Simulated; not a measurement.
Reaction (formal exchange of groups at the Si–Sn bond): `[CH3][SnH]([CH3])[SiH3]` + `CC(C)=N` → `CC(=N)C[SiH3]` + `[CH3][SnH2][CH3]`

Computed with an electronic-structure code on PBE0-D4/def2-TZVP structures; ΔE is electronic, products minus reactants. CCSD(T)/CBS is the MP2 limit (def2-TZVPP, def2-QZVPP) plus CCSD(T) − MP2 in def2-TZVPP, frozen cores. DFT in def2-TZVPP. B3LYP here is the variant with VWN-RPA as its local correlation; programs differ in this. def2 core potentials past Kr. For Sn outer-core shells are correlated without core-valence functions, which leaves a few kJ/mol of doubt a bond. Each species was taken in one conformer, which may not be the lowest.

| level | ΔE (kJ/mol) | difference from CCSD(T)/CBS |
| --- | --- | --- |
| r2SCAN-D4 | 33.3 | -0.6 |
| PBE0-D4 | 36.5 | 2.6 |
| B3LYP-D4 | 32.7 | -1.2 |
| ωB97M-V | 27.6 | -6.3 |
| B2PLYP | 32.4 | -1.5 |
| PBE | 40.1 | 6.2 |
| r2SCAN | 33.7 | -0.2 |
| PBE0 | 37.9 | 4.0 |
| SCS-MP2/def2-TZVPP | 27.7 | -6.2 |
| CCSD/def2-TZVPP | 30.1 | -3.8 |
| CCSD(T)/CBS | 33.9 | 0 |

Largest T1 diagnostic among the species: 0.012.

CCSD(T)/CBS has its own doubt, a few kJ/mol and more with outer-core shells, so smaller differences from it don't rank the levels.

Wall-clock times of runs on species here: PBE0-D4/def2-TZVP vibrational analysis (2 runs), 62 s to 4.8 min each. They ran on 2 to 4 threads of Intel Xeon 6975P-C or Intel Xeon at 2.5 GHz. Shared hosts; development build.
